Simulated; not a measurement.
BrHg (SMILES [Br][Hg]), doublet, at a GFN2-xTB geometry (such geometries of metal compounds can be far from the true shape) (the spin is typed, not shown lowest) (core potentials on Hg). Base run: BLYP/def2-SVP.

The program was given this input:
Input:
```yaml
crystal:
  periodic: [false, false, false]
  atoms:
    - {symbol: Hg, position_ang: [-0.00000000, -0.00000000, -0.92386974]}
    - {symbol: Br, position_ang: [0.00000000, 0.00000000, 2.11170226]}
basis:
  gaussian:
    orbitals: def2-SVP
hamiltonian:
  xc: blyp
magnetization: {spin_polarized: true, initial_magnetization: 1}
```

Variants of this job, named by their change:

```json
[
 {"change": "base", "ΔE vs base (kcal/mol)": "0.000", "<S^2>": "0.751"},
 {"change": "charge = 0; multiplicity = 6", "ΔE vs base (kcal/mol)": "328.0", "<S^2>": "8.752"},
 {"change": "charge = 1; multiplicity = 3; reference = restricted open-shell", "ΔE vs base (kcal/mol)": "225.3", "<S^2>": "2.000"},
 {"change": "reference = restricted open-shell", "ΔE vs base (kcal/mol)": "0.235", "<S^2>": "0.750"},
 {"change": "charge = 2; multiplicity = 2", "ΔE vs base (kcal/mol)": "593.8", "<S^2>": "0.775"},
 {"change": "charge = 0; multiplicity = 4", "ΔE vs base (kcal/mol)": "135.4", "<S^2>": "3.752"},
 {"change": "charge = 0; multiplicity = 4; reference = restricted open-shell", "ΔE vs base (kcal/mol)": "135.9", "<S^2>": "3.750"},
 {"change": "charge = 1; multiplicity = 1", "ΔE vs base (kcal/mol)": "222.2", "<S^2>": "0.000"},
 {"change": "charge = -1; multiplicity = 1", "ΔE vs base (kcal/mol)": "-62.06", "<S^2>": "0.000"},
 {"change": "charge = 1; multiplicity = 3", "ΔE vs base (kcal/mol)": "224.8", "<S^2>": "2.002"}
]
```

All states are at the same geometry, so the differences are vertical. Another spin state of an ion may lie lower. Anions depend strongly on diffuse functions, and one that lies above the neutral species isn't bound at this level. A row whose <S^2> is well above S(S+1) is a mixture of spin states.
